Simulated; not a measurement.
```yaml
crystal:
  periodic: [false, false, false]
  atoms:
    - {symbol: C, position_ang: [-0.258383, -1.391293, -0.406463]}
    - {symbol: C, position_ang: [-0.324529, -0.033570, 0.277752]}
    - {symbol: C, position_ang: [-0.774250, 1.040613, -0.701883]}
    - {symbol: C, position_ang: [-1.259701, -0.086343, 1.477811]}
    - {symbol: O, position_ang: [0.952196, 0.303576, 0.819409]}
    - {symbol: In, position_ang: [2.549440, 0.501221, -0.292028]}
    - {symbol: F, position_ang: [4.160446, 0.967550, 0.667239]}
    - {symbol: Cl, position_ang: [2.810807, 0.263526, -2.568107]}
    - {symbol: H, position_ang: [0.107659, -2.147379, 0.291514]}
    - {symbol: H, position_ang: [-1.241139, -1.703312, -0.767378]}
    - {symbol: H, position_ang: [0.410097, -1.358801, -1.274556]}
    - {symbol: H, position_ang: [-0.777243, 2.017784, -0.214152]}
    - {symbol: H, position_ang: [-1.780203, 0.840561, -1.078013]}
    - {symbol: H, position_ang: [-0.106126, 1.081466, -1.569971]}
    - {symbol: H, position_ang: [-0.914204, -0.837199, 2.190442]}
    - {symbol: H, position_ang: [-2.275629, -0.339886, 1.166630]}
    - {symbol: H, position_ang: [-1.279237, 0.881465, 1.981775]}
basis:
  gaussian: {orbitals: def2-TZVPP, fitting: {mean_field: def2-universal-jkfit}}
total_charge: 1
magnetization: {spin_polarized: true, initial_magnetization: 1}
hamiltonian: {xc: {name: PBE}}
correlation: {method: rpa}
```

```sh
$ dft run in.yaml --threads 2 --pin off --events-out ev --progress --plain --max-ram 20480MiB --backend cuda --devices 0, --max-vram 18GiB
```

Output, abridged:

```
Functional definition: PBE
962 factors; integrals over basis functions are off by at most 1.6e0 eV
mean field evaluation 1: about -26694.4390 eV, gradient 9.7e1 eV
mean field evaluation 2: about -26694.4343 eV, gradient 9.7e1 eV
mean field evaluation 4: about -26704.7268 eV, gradient 8.8e1 eV
mean field evaluation 8: about -26732.7816 eV, gradient 2.2e1 eV
mean field evaluation 16: about -26733.1752 eV, gradient 2.2e1 eV
mean field evaluation 32: about -26736.8213 eV, gradient 1.4e-3 eV
mean field -26736.82131254 eV, -982.5600603676 hartree, gradient 1.7e-6 eV, S^2 0.752553; 11 other end points of the search recorded, 0 dependent functions left out
15 core orbitals not correlated: weight in the atoms' cores, before any rotation towards them, 1.000 or more for the frozen orbitals, at most 0.000 for the correlated occupied ones
reference -26652.83405184 eV, -979.4735854653 hartree; 29, 28 occupied and 360, 361 virtual orbitals, 962 factors
Total energy: -26723.96841963 eV, -982.0877252649 hartree
```

It took 23 s on 2 threads of an AMD EPYC 7R13 on a shared host and a share of an NVIDIA H100 80 GB, with 1.5 GiB of host memory at the peak.
